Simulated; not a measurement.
`OC1CB1F` + `F[C@@H]1C[C@@H](F)C1(F)F` → `OC1BC1` + `F[C@@H]1[C@@H](F)C(F)(F)[C@H]1F` at 700 K and 1 bar (formal exchange of groups at a B–F bond).

Computed with an electronic-structure code on PBE0-D4/def2-TZVP structures; ΔE is electronic, products minus reactants. CCSD(T)/CBS is the MP2 limit (def2-TZVPP, def2-QZVPP) plus CCSD(T) − MP2 in def2-TZVPP, frozen cores. Each species was taken in one conformer, which may not be the lowest.

```tsv
species	CCSD(T)/CBS energy (Eh)	H − E (kJ/mol)	S (J/(mol·K))
`OC1CB1F`	-278.25632	230.5	408.3
`F[C@@H]1C[C@@H](F)C1(F)F`	-553.74130	295.3	479.5
`OC1BC1`	-178.99893	239.0	377.2
`F[C@@H]1[C@@H](F)C(F)(F)[C@H]1F`	-652.91952	281.1	505.9
```

H − E and S are ideal-gas, rigid-rotor, harmonic terms from PBE0-D4/def2-TZVP, for one conformer and one mirror image of each species. 1 Eh = 2625.50 kJ/mol, R = 8.31446 J/(mol·K).

By hand: ΔE, ΔH, ΔS and ΔG.

ΔE = (-178.99893) + (-652.91952) − (-278.25632) − (-553.74130) = 0.07917 Eh = 207.9 kJ/mol. Δ(H − E) = 239.0 + 281.1 − 230.5 − 295.3 = -5.7, so ΔH = 202.2 kJ/mol. ΔS = 377.2 + 505.9 − 408.3 − 479.5 = -4.7 J/(mol·K). ΔG = 202.2 − 700 × (-4.7)/1000 = 205.5 kJ/mol.

By hand: the equilibrium constant, and the temperature at which ΔG would vanish if ΔH and ΔS stayed fixed.

log₁₀ K = −ΔG/(RT ln 10) = -15.3. ΔH and −TΔS have one sign here, so there is no such temperature. One of them is within its doubt of zero, so this could turn.

The number of gas molecules stays the same, so ΔS is small and ΔH decides. A doubt of 5 kJ/mol in ΔE shifts log₁₀ K by 0.4 here. Other conformers and mirror images would add mixing entropy, several J/(mol·K) or more a flexible species. These are equilibria of isolated gas molecules and say nothing of rates. Largest T1 diagnostic: 0.012 (customary marks: 0.02 for closed shells, 0.045 for open ones).

Wall times of runs on species here (9 to 12 atoms): PBE0-D4/def2-TZVPP single point (4 runs), 2.7 to 6.5 s each on 2 to 8 threads, plus one NVIDIA H100 GPU for one of the runs; PBE0-D4/def2-TZVP vibrational analysis (4 runs), 1.7 to 3.1 min each on 2 to 8 threads, plus one NVIDIA H100 GPU for one of the runs. They ran on AMD EPYC 7R13 or Arm Neoverse V1. The hosts and some GPUs were shared, so the times are rough. The program was a development build.
